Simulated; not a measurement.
Reaction (formal loss of a carbene): `C[O][SnH]([Cl])[Cl]` → `[CH2]` (triplet) + `[OH][SnH]([Cl])[Cl]`

Program: an electronic-structure code. Geometries: PBE0-D4/def2-TZVP. ΔE: electronic, gas phase. CCSD(T)/CBS is the MP2 limit (def2-TZVPP, def2-QZVPP) plus CCSD(T) − MP2 in def2-TZVPP, frozen cores. This one scheme is used for every species. Functionals use def2-TZVPP. HSE06 is defined as in plane-wave codes. Triplets are unrestricted, without spin–orbit coupling. Elements past krypton have def2 core potentials. For Sn outer-core shells are correlated without core-valence functions, which leaves a few kJ/mol of doubt a bond. One conformer a species, not always the lowest.

`C[O][SnH]([Cl])[Cl]`:

Cartesian coordinates in Å:
```
C 1.224 -0.824 -0.213
O 0.241 -0.592 0.777
Sn -1.197 0.666 0.472
Cl -0.245 2.717 -0.012
Cl -2.312 0.009 -1.445
H 1.785 0.086 -0.453
H 1.922 -1.563 0.187
H 0.790 -1.223 -1.136
H -2.208 0.723 1.823
```

`[CH2]` (triplet):

Z-matrix (Å, degrees):
```
C
H 1 1.079
H 1 1.079 2 134.9
```

`[OH][SnH]([Cl])[Cl]`:

Z-matrix (Å, degrees):
```
Sn
Cl 1 2.310
Cl 1 2.310 2 105.9
O 1 1.938 2 108.3 3 -116.0
H 1 1.688 2 112.4 3 123.2
H 4 0.961 1 113.7 2 57.7
```

```csv
level,ΔE (kJ/mol),difference from CCSD(T)/CBS
r2SCANh-D4,356.2,-24.4
BHLYP-D4,366.5,-14.1
ωB97M-V,382.9,2.3
B2PLYP,372.6,-8.0
r2SCAN0,350.4,-30.2
HSE06,372.0,-8.6
HF/def2-SVP,256.7,-123.9
MP2/def2-SVP,377.7,-2.9
HF/def2-TZVPP,239.6,-141.0
MP2/def2-TZVPP,378.6,-2.0
CCSD(T)/CBS,380.6,0
```

Largest T1 diagnostic among the species: 0.013.

The D4 term adds +11.2 kJ/mol with B3LYP and +6.2 kJ/mol with PBE0; it sums over pairs of atoms, weighted by their polarisabilities, and B3LYP, whose exchange is more repulsive, gets the larger term. From PBE to PBE0 (25 % exact exchange), in def2-TZVPP and without D4, ΔE moves by −9.9 kJ/mol.

B3LYP here is the variant with VWN-RPA as its local correlation; programs differ in this.

CCSD(T)/CBS has its own doubt, a few kJ/mol and more with outer-core shells, so smaller differences from it don't rank the levels.

Wall times of runs on species here (3 to 9 atoms): PBE0-D4/def2-TZVPP single point (3 runs), 0.5 to 5.5 s each; CCSD(T)/def2-SVP single point (3 runs), 0.46 to 9 s each; wB97M-V/def2-TZVPP single point (3 runs), 1.6 to 17 s each; PBE0-D4/def2-TZVP vibrational analysis (2 runs), 1.9 s to 3.1 min each. They ran on 2 to 4 threads of AMD EPYC 7R13 or Arm Neoverse V1 (where recorded). Some hosts were shared with other jobs. The program was a development build.
